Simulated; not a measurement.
A made-up structure of CH2OSSi, singlet:

```
6
angstrom
C 0.6411 0.2250 -0.4664
Si 0.5645 -0.2515 -2.0435
S -0.7724 -0.6310 0.8671
O -0.3741 0.0922 2.3108
H 0.9711 -0.3247 -3.4021
H -0.9322 0.8723 2.4067
```

It is relaxed with PBE-D4/def2-SVP and then PBE0-D4/def2-TZVP. Atoms count as bonded within 1.22 times the sum of their covalent radii (H–H: 0.88 Å). The end point is not checked to be a true minimum.

Q: Does its bonding change? (A judgement: the text doesn't fix the answer.)

A: By the calculation: No: no bond forms or breaks.

Where it ends: The first stage lowers the energy by 2.83 eV in 21 steps. It ends as CH₂OSSi ([OH][S][C][SiH]):
```
atom    x (Å)    y (Å)    z (Å)
  C1  -0.1359  -0.3845  -0.5182
 Si2  -0.1276   0.1369  -2.1820
  S3  -0.4054  -0.9864   0.8875
  O4  -0.3869   0.1737   2.0722
  H5   1.3880   0.0125  -2.2342
  H6  -0.2344   1.0301   1.6471
```

Labels in which every atom is bracketed show which atoms are joined, not bond orders.

For scale, one of the runs: PBE0-D4/def2-TZVP relaxation, 148 basis functions, launched by `dft run in.yaml --threads 2 --pin off --events-out ev --progress --plain --max-ram 4352MiB`. Hardware: 2 CPU threads of an Arm Neoverse V2, shared host. Wall time about 29 s.
